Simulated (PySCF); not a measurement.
# How methods differ on the ionisation energy of Th⁶⁸⁺

Th⁶⁸⁺ [Ar] 3d4 [3d3/2^4, M_J = 0] → Th⁶⁹⁺ [Ar] 3d3 [3d3/2^3, M_J = 3/2], as a difference of total energies. Calculation: PySCF 2.14, in an uncontracted even-tempered set (15 s from 24 bohr⁻², ratio 2.8; 13 p from 31 bohr⁻², ratio 2.8; 8 d from 31 bohr⁻², ratio 2.8; 3 f from 100 bohr⁻², ratio 3); the two-component X2C-1e Hamiltonian. Correlated levels: [Ne] frozen; the 72 highest virtual spinors dropped. "Screened" scales the spin-orbit matrix elements by Boettger's factors to mimic the two-electron term; Breit and QED terms are absent.

```
                    method  ionisation energy (eV)
           GHF (spin-free)                  8088.7
          GMP2 (spin-free)                  8088.7
 GHF (screened spin-orbit)                  8185.9
GMP2 (screened spin-orbit)                  8186.8
```

Breit and QED terms and the two-electron picture change are absent.

The spin-free rows relax to the high-spin LS determinant and lack the spin-orbit shift.

The labels give the starting determinants; with spin-orbit coupling the two ends relaxed to ⟨J²⟩ = 0.00, ⟨L²⟩ = 2.54, ⟨S²⟩ = 2.54 and ⟨J²⟩ = 3.75, ⟨L²⟩ = 7.52, ⟨S²⟩ = 2.13.

For comparison: 8180 ± 50 eV (theoretical estimate listed by NIST; NIST Atomic Spectra Database, ionization energies).
